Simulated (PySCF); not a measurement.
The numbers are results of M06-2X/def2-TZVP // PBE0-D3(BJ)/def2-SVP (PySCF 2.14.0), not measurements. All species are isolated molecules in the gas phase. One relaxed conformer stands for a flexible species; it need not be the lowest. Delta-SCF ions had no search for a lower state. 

Reference species (SMILES): `[SiH3][Sn]([SiH3])([SiH3])[SiH3]` (neutral, multiplicity 1).

- HOMO–LUMO gap = 8.68 eV
- vertical ionisation energy (Delta-SCF) = 9.11 eV

Changed species: `C[CH2][Sn]([SiH3])([SiH3])[SiH3]` (C–C–Sn–Si torsion 58°) (1 of 4 SiH3 replaced by C2H5; the reference has 0 of 4 SiH3 replaced by C2H5).

**Question.** Predict the effect on the HOMO–LUMO gap and vertical ionisation energy (Delta-SCF).

**Answer.** the HOMO–LUMO gap falls by 0.25 eV, to 8.43 eV; the vertical ionisation energy (Delta-SCF) decreases by 0.14 eV, to 8.97 eV.
